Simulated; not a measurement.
The structure below was handed to an optimiser as a first guess. HI2Si (intended: SMILES I[SiH]I), every atom displaced at random, sigma 0.30 A.

```xyz
4

I     -2.2803    -0.6585    -0.2530
Si    -0.2433     0.3694     0.4722
I      2.2294    -0.9703    -0.1052
H      0.2942     1.2594    -0.1140
```
Charge 0, spin multiplicity 2.

Calculation: PBE/def2-TZVP with def2 ECPs, unrestricted as run.

After 8 energy evaluations the energy has fallen by 46.7 kcal/mol and the intended bonds are there. The end point (Cs): minimum.

Final geometry:
Distances (Å): I1–Si2 2.459, Si2–I3 2.459, Si2–H4 1.505; angles (°): I1–Si2–I3 113.2, I1–Si2–H4 106.8, I3–Si2–H4 106.8.

At the end point <S²> = 0.75. Spin–orbit coupling is left out, which matters for heavy atoms. Bonds are judged by distance (1.2 times the sum of covalent radii, 1.32 for bridging hydrogen, 1.5 where pieces are held stiffly; atoms across a flat four-ring of two O, N, S or halogen bridges, and doubly bridged s-block atoms, are not joined).

The first relaxation and Hessian took around 2.2 core-minutes (rough).
